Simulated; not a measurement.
Program: an electronic-structure code. Geometries: PBE0-D4/def2-TZVP. ΔE: electronic, gas phase. CCSD(T)/CBS adds triple-zeta CCSD(T) − MP2 to the extrapolated MP2 energy (def2 sets, frozen cores). This one scheme is used for every species. Functionals use def2-TZVPP. B3LYP here is the variant with VWN-RPA as its local correlation; programs differ in this. For Se outer-core shells are correlated without core-valence functions, which leaves a few kJ/mol of doubt a bond. Scalar relativity is left out up to krypton. Each species was taken in one conformer, which may not be the lowest.

`COC[SeH]` + NH₃ → `NC[SeH]` + CH₃OH  (substitution at a C–O bond)

`COC[SeH]`:

Cartesian coordinates in Å:
```
C 1.281 -0.091 0.373
O 0.509 0.944 -0.179
C -0.849 0.699 -0.169
Se -1.480 -0.696 -1.426
H 1.200 -1.005 -0.226
H 2.317 0.247 0.374
H 0.972 -0.310 1.404
H -1.216 0.414 0.823
H -1.348 1.609 -0.499
H -1.385 -1.811 -0.475
```

NH₃:

Cartesian coordinates in Å:
```
N -0.062 -0.172 -0.214
H -0.455 -0.502 0.659
H 0.938 -0.088 -0.077
H -0.420 0.762 -0.367
```

`NC[SeH]`:

Cartesian coordinates in Å:
```
N 0.278 0.858 -0.759
C 0.243 -0.426 -0.107
Se -1.583 -0.975 0.349
H 1.218 1.075 -1.071
H -0.026 1.594 -0.135
H 0.823 -0.519 0.817
H 0.597 -1.190 -0.801
H -1.549 -0.416 1.707
```

CH₃OH:

Cartesian coordinates in Å:
```
C 0.009 -0.355 0.023
O 0.515 0.945 -0.174
H 0.844 -1.045 -0.105
H -0.765 -0.618 -0.708
H -0.398 -0.497 1.032
H -0.205 1.571 -0.068
```

```tsv
level	ΔE (kJ/mol)	difference from CCSD(T)/CBS
PBE-D4	18.6	4.3
r2SCAN-D4	20.6	6.3
PBE0-D4	14.4	0.1
B3LYP-D4	17.8	3.5
ωB97X-V	14.7	0.4
ωB97M-V	14.9	0.6
B2PLYP	15.0	0.7
PBE	16.0	1.7
r2SCAN	19.8	5.5
PBE0	12.0	-2.3
B3LYP	13.8	-0.5
HF/def2-TZVPP	7.1	-7.2
MP2/def2-TZVPP	15.1	0.8
SCS-MP2/def2-TZVPP	13.5	-0.8
CCSD/def2-TZVPP	12.9	-1.4
CCSD(T)/def2-TZVPP	15.6	1.3
HF/def2-QZVPP	6.7	-7.6
MP2/def2-QZVPP	14.2	-0.1
SCS-MP2/def2-QZVPP	12.5	-1.8
HF/CBS(def2)	6.7	-7.6
MP2/CBS(def2)	13.7	-0.6
CCSD/CBS(def2)	11.5	-2.8
CCSD(T)/CBS	14.3	0
```

Largest T1 diagnostic among the species: 0.010.

In def2-TZVPP, CCSD(T) changes the Hartree–Fock value by +8.5 kJ/mol (the triples alone add +2.8 kJ/mol) and MP2 changes it by +8.0 kJ/mol. From PBE to PBE0 (25 % exact exchange), in def2-TZVPP and without D4, ΔE moves by −4.0 kJ/mol.

CCSD(T)/CBS has its own doubt, a few kJ/mol and more with outer-core shells, so smaller differences from it don't rank the levels.

Wall times of runs on species here (4 to 10 atoms): PBE0-D4/def2-TZVPP single point (4 runs), 0.46 to 3.4 s each on 2 to 4 threads; B3LYP-D4/def2-TZVPP single point (4 runs), 0.83 to 4.1 s each on 2 to 4 threads; B97M-V/def2-TZVPP single point (3 runs), 1.2 to 11 s each on 2 threads; PBE0-D4/def2-TZVP relaxation (4 runs), 2.4 to 41 s each on 2 to 4 threads; PBE0-D4/def2-TZVP vibrational analysis (3 runs), 7.5 s to 1.9 min each on 2 threads; CCSD(T)/def2-QZVPP single point (2 runs), 10 to 87 s each on 2 threads. They ran on various AMD EPYC and Arm Neoverse processors (where recorded). Some hosts were shared, and the program was a development build.
